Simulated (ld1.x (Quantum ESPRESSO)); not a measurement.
# Pt (Z = 78): ultrasoft pseudisation with LDA (PZ), scalar-relativistic reference atom.

platinum, ultrasoft, made with ld1.x (Quantum ESPRESSO) 7.5 (LDA (PZ), scalar-relativistic). Core [Kr] 4d10 4f14, reference 5s2 5p6 5d9 6s0.75 6p0.25. Waves: 5s (bound): rcut 1.20, rcutus 1.60 bohr; 6s (bound): rcut 1.20, rcutus 1.60 bohr; 5p (bound): rcut 1.45, rcutus 1.95 bohr; 6p (bound): rcut 1.45, rcutus 1.95 bohr; 5d (bound): rcut 2.25, rcutus 2.45 bohr; 5d channel at 1.9 Ry: rcut 2.25, rcutus 2.45 bohr. Local part: all-electron potential smoothed inside 1.25 bohr (lloc = -1). Core correction: a·sin(br)/r model core inside 1.20 bohr. Augmentation charge: PSQ, inside the norm-conserving radii.

Question: Does the generator finish with these settings?

Answer: Yes, a potential is produced and its reference levels are reproduced.

Question: Is the overlap operator S = 1 + Σ q|β⟩⟨β| positive definite (Bessel basis up to 400 Ry)?

Answer: No: its lowest eigenvalue is -0.258, in the p channel, so the generalised eigenproblem breaks down once the basis is large enough.

Its largest configuration-test error is -1.5 meV (5s2 5p6 5d9 6s1 6p0). Test run stopped at test 2 of 9 (negative rho).

The ghost test of this file was not conclusive. Its overlap operator is not positive definite in a basis up to 400 Ry (lowest eigenvalue p -0.26), so the file is unfit for use: the generalised eigenproblem breaks down once the basis is large enough, and its test numbers describe a broken file.

Run time: the calculation behind this took 1.8 s of wall time on one thread (processor not recorded).
